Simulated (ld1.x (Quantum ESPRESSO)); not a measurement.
Building the ultrasoft potential for protactinium (Pa) (Wu–Cohen, scalar-relativistic).

```
Element                 : protactinium
Generator               : ld1.x (Quantum ESPRESSO) 7.5
Type                    : ultrasoft
Functional              : Wu–Cohen
Relativity              : scalar-relativistic
Frozen core             : [Xe] 4f14 5d10
Valence charge          : 13
Reference configuration : 5f2 6s2 6p6 6d1 7s1.5 7p0.5
Partial waves           : 6s (bound): rcut 2.40, rcutus 2.75 bohr; 7s (bound): rcut 2.40, rcutus 2.75 bohr; 6p (bound): rcut 2.70, rcutus 3.25 bohr; 7p (bound): rcut 2.70, rcutus 3.25 bohr; 6d (bound): rcut 1.85, rcutus 2.55 bohr; 6d channel at 0.25 Ry: rcut 1.85, rcutus 2.55 bohr; 5f (bound): rcut 1.60, rcutus 2.06 bohr; 5f channel at 1 Ry: rcut 1.60, rcutus 2.06 bohr
Local potential         : all-electron potential smoothed inside 2.25 bohr (lloc = -1)
Core correction         : none
Augmentation charge     : built from norm-conserving waves at rcut, not smoothed further
```

Poles of the logarithmic derivatives, all-electron (AE) and pseudo (PS). s: poles at -3.4, 1.1 (AE) and -3.3, 1.8, 4.3 (PS) Ry. p: poles at -1.6, 2.4 (AE) and -1.5, 1.2 (PS) Ry. d: poles at 0.3, 4.4 (AE) and 0.4, 4.4 (PS) Ry. f: poles at -0.2, 2.7 (AE) and -0.1, 2.7 (PS) Ry. Test radius 3.56 bohr.

- Configuration tests: 1 of 7 tests not solved or not reliable
- Lowest eigenvalue of the overlap operator: -0.23 (p channel); it is negative, so in a basis up to 400 Ry S is not positive definite and the file is unfit for use

A Bessel basis up to 400 Ry misses an occupied level by 0.09 Ry, so cutoffs and ghosts were not judged. Its overlap operator is not positive definite in a basis up to 400 Ry (lowest eigenvalue s -0.04, p -0.23), so the file is unfit for use: the generalised eigenproblem breaks down once the basis is large enough, and its test numbers describe a broken file. The potential misses its own reference levels by up to 1.4 eV, so it is not fit for use.

The calculation behind this took 4.2 s of wall time on one thread (processor not recorded).
